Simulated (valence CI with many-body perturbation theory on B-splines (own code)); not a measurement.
Th⁸²⁺ in brief

Method: configuration interaction combined with many-body perturbation theory (CI+MBPT): six valence electrons over a frozen Dirac-Fock core [He], radial functions for each j: 9 s, 9 p, 8 d, 6 f, 3 g, 1 h, with the one-electron correlation potential Σ1, the two-electron term Σ2, the three-electron term Σ3, Breit, model QED; selected CI, second order for the rest, scaled by the run's own slope (own B-spline code, finite nucleus).

No measured spectrum was set against this ion. As an estimate, large intervals hold to a few tenths of a per cent, small ones and those within an open d or f shell to about a per cent. Among the levels kept, up to 1900 cm⁻¹ of a level comes from second order outside the variational space, and about a tenth of that is noise between levels of different J, which matters for small intervals.

Levels are named by their leading jj configuration (3d3/2^4 stands for four electrons in 3d with j = 3/2), which in mixed levels can hold well under half, so a name can repeat and another be missing.

Rates and lifetimes use the calculated energies. Strong lines usually hold to 10 to 20 %, long lifetimes can be off by a factor of two.

**Question.** What is the ground level?

**Answer.** (2s^2 2p1/2^2 2p3/2^2) J=2, composition 67 % 2s2 2p4 3P + 33 % 2s2 2p4 1D, g = 1.284.

**Question.** What is the ionisation energy?

**Answer.** 24939 eV; NIST lists 24940 ± 170 eV (theoretical).

**Question.** Name the longest-lived excited levels whose lifetime is computed, and their main decay.

**Answer.** (2s^2 2p1/2^2 2p3/2^2) J=0 at 82 eV lives 6.08 ms, mostly by E2 to (2s^2 2p1/2^2 2p3/2^2) J=2; (2s^2 2p1/2 2p3/2^3) J=2 at 3558 eV lives 5.03 ps, mostly by M1 to (2s^2 2p1/2^2 2p3/2^2) J=2; (2s^2 2p1/2 2p3/2^3) J=1 at 3541 eV lives 2.23 ps, mostly by M1 to (2s^2 2p1/2^2 2p3/2^2) J=2.

**Question.** Where does the other parity begin?

**Answer.** At (2s 2p1/2^2 2p3/2^3) J=2, 4101 eV.

**Question.** How well does LS coupling describe the low levels?

**Answer.** Among the lowest 20 levels the leading LS term, summed over configurations, holds 60 % on average. For single configurations the figures are 60 % in LS and 100 % in jj coupling. Terms mix most in the J = 2 level at 12918 eV, where the leading one holds 26 %.

Cost: the run behind this took 4.5 min on one thread of Intel Xeon at 2.3 GHz. The host was shared with other jobs, which can slow a run.
